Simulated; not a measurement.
A structure relaxed at PBE0-D4/def2-SVP, charge 0, singlet:

```xyz
9

C     0.7912   -0.1026    1.5186
B    -1.7504   -0.7212    0.9025
B    -0.0085   -0.0006   -0.0093
B    -1.8202   -0.4140   -0.5861
B    -0.8636    0.1081   -1.6621
B    -0.5072   -0.5496    1.7909
B     1.7831    0.3864    0.6601
B     1.7835    0.7229   -0.8403
B     0.5920    0.5706   -1.7744
```

(1) Give its formula and point group.

(2) Summarise the bond lengths by kind (pairs closer than 1.2 times the sum of covalent radii, bridged metal pairs left out).

Results:

(1) B8C (the lowest singlet isomer of a short search). Point group C2v (tolerance 0.1 Å).

(2) 11 × B–B 1.52 to 1.95 Å; 3 × B–C 1.40 to 1.73 Å.

The restricted singlet is unstable towards broken spin symmetry in Hartree–Fock (as tested in another run); at PBE0-D4/def2-SVP this wasn't settled. The structure comes from a short search, and lower isomers may exist.

The PBE0-D4/def2-SVP relaxation behind this (9 atoms in its input) took 22 s on 2 threads of AMD EPYC 7R13. The host was shared, so the time is rough. The program was a development build.
